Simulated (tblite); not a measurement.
Record of a relaxation.

Species: C₇H₇N₂P.
Bonds: N1–C2 (triple), C2–C3, C3–P4 (aromatic), P4–C5 (aromatic), C5–C6 (aromatic), C6–N7 (aromatic), N7–C8, C8–C9, C9–C10, C3–N7 (aromatic), C8–C10. Hydrogens: H11 on C5; H12 on C6; H13 on C8; H14, H15 on C9; H16, H17 on C10.

Computed with GFN2-xTB (tblite), gas phase: L-BFGS steps from a force-field or distance-geometry start until the largest atomic force falls under 0.01 eV/Å. 5 of its 44 geometries are shown.

Step 0: E = -729.8270 eV, largest atomic force 4.424 eV/Å
```
atom  x, y, z in Å  |  force x, y, z in eV/Å
N1      0.034    3.868    0.367    1.017  -2.124  -0.323
C2      0.517    2.815    0.223    0.102  -0.758   0.027
C3      1.123    1.482    0.068    2.544   2.269  -0.028
P4      2.953    1.131   -0.081   -2.115  -1.036   0.089
C5      2.543   -0.665   -0.225    0.758   2.714   0.143
C6      1.193   -0.763   -0.172    0.515  -3.728  -0.343
N7      0.489    0.319   -0.024   -4.176   1.414   0.367
C8     -0.995    0.277    0.060    0.652  -1.367  -0.518
C9     -1.577   -0.927    0.779    0.513   0.157   0.000
C10    -1.662   -0.834   -0.736   -0.377  -0.546   0.950
H11     3.257   -1.468   -0.355   -0.281   0.346   0.069
H12     0.713   -1.782   -0.244    0.393   1.342   0.115
H13    -1.537    1.214    0.085    0.565   0.069   0.134
H14    -2.490   -0.783    1.356    0.436  -0.113  -0.121
H15    -0.828   -1.620    1.223   -0.882   0.588  -0.282
H16    -2.702   -0.672   -1.074    1.026  -0.070  -0.241
H17    -1.038   -1.581   -1.258   -0.690   0.842  -0.038
```

Step 11: E = -730.7463 eV, largest atomic force 0.275 eV/Å
```
atom  x, y, z in Å  |  force x, y, z in eV/Å
N1      0.098    3.728    0.347   -0.035   0.013  -0.007
C2      0.569    2.688    0.206   -0.006   0.007   0.011
C3      1.170    1.442    0.043   -0.148  -0.096  -0.011
P4      2.888    1.169   -0.066    0.001  -0.035  -0.010
C5      2.537   -0.539   -0.219    0.004  -0.033  -0.025
C6      1.198   -0.806   -0.184    0.001   0.020   0.049
N7      0.429    0.294   -0.039   -0.094  -0.080   0.013
C8     -0.999    0.237    0.052    0.075  -0.054  -0.115
C9     -1.601   -0.928    0.794    0.080   0.226   0.135
C10    -1.705   -0.861   -0.698   -0.034   0.006   0.044
H11     3.279   -1.307   -0.334    0.076   0.013   0.003
H12     0.737   -1.780   -0.246    0.179   0.129  -0.014
H13    -1.455    1.224    0.108    0.106  -0.196   0.040
H14    -2.476   -0.753    1.399   -0.067   0.030  -0.080
H15    -0.904   -1.613    1.258   -0.084  -0.051  -0.103
H16    -2.668   -0.650   -1.136    0.014   0.059   0.035
H17    -1.105   -1.533   -1.297   -0.068   0.040   0.036
```

Step 22: E = -730.7831 eV, largest atomic force 0.081 eV/Å
```
atom  x, y, z in Å  |  force x, y, z in eV/Å
N1      0.075    3.699    0.338   -0.056  -0.021  -0.006
C2      0.532    2.653    0.199    0.014   0.024   0.002
C3      1.152    1.416    0.035    0.042   0.029   0.018
P4      2.881    1.207   -0.073   -0.034  -0.042   0.000
C5      2.587   -0.513   -0.220    0.025   0.003  -0.022
C6      1.257   -0.824   -0.188    0.024   0.011   0.034
N7      0.449    0.246   -0.041    0.052   0.002  -0.013
C8     -0.971    0.205    0.053    0.007  -0.003  -0.032
C9     -1.640   -0.912    0.801    0.033   0.042   0.061
C10    -1.747   -0.845   -0.688    0.008   0.010  -0.022
H11     3.364   -1.248   -0.328    0.006  -0.002  -0.010
H12     0.847   -1.815   -0.263   -0.037   0.005   0.011
H13    -1.390    1.202    0.129   -0.015  -0.011   0.000
H14    -2.508   -0.669    1.389   -0.051   0.000   0.062
H15    -1.009   -1.666    1.242    0.011  -0.049   0.026
H16    -2.694   -0.566   -1.119   -0.024   0.035  -0.056
H17    -1.192   -1.558   -1.276   -0.005  -0.034  -0.053
```

Step 32: E = -730.7871 eV, largest atomic force 0.032 eV/Å
```
atom  x, y, z in Å  |  force x, y, z in eV/Å
N1      0.032    3.678    0.331   -0.014  -0.014   0.000
C2      0.528    2.648    0.199   -0.010  -0.006  -0.009
C3      1.162    1.418    0.039    0.005   0.005   0.012
P4      2.889    1.206   -0.075   -0.010   0.013  -0.001
C5      2.600   -0.513   -0.224   -0.006  -0.003  -0.007
C6      1.270   -0.824   -0.183   -0.004  -0.017   0.013
N7      0.461    0.244   -0.036    0.010   0.006   0.002
C8     -0.960    0.199    0.054    0.009   0.021  -0.019
C9     -1.645   -0.908    0.804    0.013   0.013  -0.001
C10    -1.750   -0.839   -0.689    0.001  -0.002   0.000
H11     3.379   -1.245   -0.336   -0.009  -0.006  -0.003
H12     0.848   -1.810   -0.254    0.005  -0.032  -0.001
H13    -1.381    1.194    0.126    0.000   0.029   0.012
H14    -2.508   -0.653    1.399    0.000  -0.007   0.002
H15    -1.029   -1.679    1.240    0.001  -0.007   0.006
H16    -2.687   -0.535   -1.128   -0.007   0.006  -0.002
H17    -1.217   -1.569   -1.278    0.017  -0.001  -0.004
```

Step 43: E = -730.7880 eV, largest atomic force 0.009 eV/Å
```
atom  x, y, z in Å  |  force x, y, z in eV/Å
N1      0.004    3.662    0.327    0.000   0.000   0.000
C2      0.520    2.641    0.198    0.000  -0.001  -0.004
C3      1.165    1.416    0.041    0.001  -0.003  -0.002
P4      2.891    1.203   -0.078    0.008   0.001  -0.004
C5      2.600   -0.517   -0.226    0.002   0.003  -0.001
C6      1.269   -0.828   -0.179    0.003  -0.001   0.000
N7      0.464    0.243   -0.033   -0.002  -0.003   0.002
C8     -0.958    0.204    0.056   -0.004  -0.001  -0.002
C9     -1.643   -0.903    0.804    0.002   0.001  -0.001
C10    -1.747   -0.832   -0.690   -0.002  -0.003   0.002
H11     3.377   -1.250   -0.342    0.002   0.000   0.003
H12     0.850   -1.816   -0.247   -0.005   0.003   0.001
H13    -1.373    1.202    0.131   -0.004  -0.003   0.006
H14    -2.506   -0.651    1.400    0.002  -0.004  -0.008
H15    -1.026   -1.675    1.238   -0.007   0.001   0.001
H16    -2.684   -0.527   -1.130    0.003   0.002   0.005
H17    -1.210   -1.559   -1.279    0.002   0.006   0.001
```

**Question.** Summarise the path.

**Answer.** The energy falls by 92.72 kJ/mol from step 0 to step 43; nine tenths of that is first reached at step 5. It falls at every step. The largest force goes from 4.424 to 0.009 eV/Å. Among the bonds C3–P4 changes most, from 1.869 to 1.743 Å; the atoms move by 0.150 Å rms after alignment.

The cost below is that of the whole relaxation. Time: 0.33 s of wall time. Hardware: Arm Neoverse V1, one thread, shared host.
